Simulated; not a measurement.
Consider the formal exchange of groups at a Ga–C bond: `C[C](C)([GaH2])CO` + `CC(C)=O` → `C[C](=O)[GaH2]` + `CC(C)(C)CO`.

Gas-phase electronic energies from the program, PBE0-D4/def2-TZVP geometries. CCSD(T)/CBS is the MP2 limit (def2-TZVPP, def2-QZVPP) plus CCSD(T) − MP2 in def2-TZVPP, frozen cores. Functionals use def2-TZVPP. HSE06 is defined as in plane-wave codes. For Ga outer-core shells are correlated without core-valence functions, which leaves a few kJ/mol of doubt a bond. Scalar relativity is left out up to krypton. One conformer a species, not always the lowest. Close contacts that the SMILES don't draw, and that count in the energies: O···Ga 2.22 Å in `C[C](C)([GaH2])CO`.

```json
{"level": "revPBE-D4", "ΔE (kJ/mol)": "34.7"}
{"level": "HSE06-D4", "ΔE (kJ/mol)": "42.9"}
{"level": "r2SCANh", "ΔE (kJ/mol)": "41.9"}
{"level": "RPA@PBE/def2-TZVPP", "ΔE (kJ/mol)": "40.3"}
```

(1) What does CCSD(T)/CBS give? (Best estimate.)

Largest T1 diagnostic among the species: 0.017.

Answers

(1) The program gave: +43.2 kJ/mol. The listed levels differ from it by -8.5, -0.3, -1.3, -2.9 kJ/mol.

The D4 term adds +4.1 kJ/mol with B3LYP and +2.0 kJ/mol with PBE0; it sums over pairs of atoms, weighted by their polarisabilities, and B3LYP, whose exchange is more repulsive, gets the larger term. From BLYP to BHLYP (50 % exact exchange), in def2-TZVPP and without D4, ΔE moves by +13.0 kJ/mol.

B3LYP here is the variant with VWN-RPA as its local correlation; programs differ in this.

CCSD(T)/CBS has its own doubt, a few kJ/mol and more with outer-core shells, so smaller differences from it don't rank the levels.

Wall times of runs on species here (9 to 18 atoms): revPBE-D4/def2-TZVPP single point (4 runs), 2.3 to 11 s each on 2 threads, plus one NVIDIA H100 GPU for 2 of the runs; PBE0-D4/def2-TZVP vibrational analysis (2 runs), 2.3 to 2.6 min each on 2 threads. They ran on AMD EPYC 7R13 or Arm Neoverse V2 (where recorded). Some hosts and some GPUs were shared with other jobs. The program was a development build.
